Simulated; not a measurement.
These are the eigenvalues of the occupied orbitals of an atom or ion with whole-number occupations (eV). Method: scalar-relativistic Kohn-Sham, r2SCAN, spin-polarised, spherical densities, finite nucleus; meta-GGA in the generalised Kohn-Sham scheme; Fermi nuclear charge, rms radius of each element as measured or else 0.836 A^(1/3) + 0.57 fm; computed with a radial shooting solver on a logarithmic mesh with Libxc functionals.

orbital  eigenvalue
1s down   -178650.0
1s up     -178650.0
2s up     -35923.42
2s down   -35923.29
2p up     -27510.26
2p down   -27510.14
3s up     -9568.126
3s down   -9568.108
3p up     -7308.790
3p down   -7308.768
3d up     -5851.301
3d down   -5851.227
4s up     -2694.471
4s down   -2694.389
4p up     -1961.081
4p down   -1961.027
4d up     -1403.533
4d down   -1403.455
4f up     -874.7264
4f down   -874.6418
5s up     -675.7496
5s down   -675.4863
5p up     -435.7488
5p down   -435.5381
5d up     -235.3645
5d down   -235.1937
6s up     -114.0258
6s down   -113.2580
6p up      -52.6188
5f up      -50.9333
6p down    -50.8710
5f down    -50.5803
7s up       -9.0461
7s down     -7.5037
6d up       -6.9892
6d down     -4.8363

Which element is it, and in what charge state? The configuration may be excited. Open shells, if any, are filled with parallel spins first.

Answer. Z = 109, meitnerium, charge 0: Mt in [Rn] 5f14 6d7 7s2. The list shows which subshells hold electrons but not how many an open one holds; the 1s level, -6565.3 hartree, gives Z - s = 114.6 by -(Z - s)^2/2, which with screening and relativity narrows Z to a few neighbours, and the depths of the outer levels then fix element, charge and occupations together.

Run time: the calculation behind this needed 2.6 s on one thread (processor not recorded).
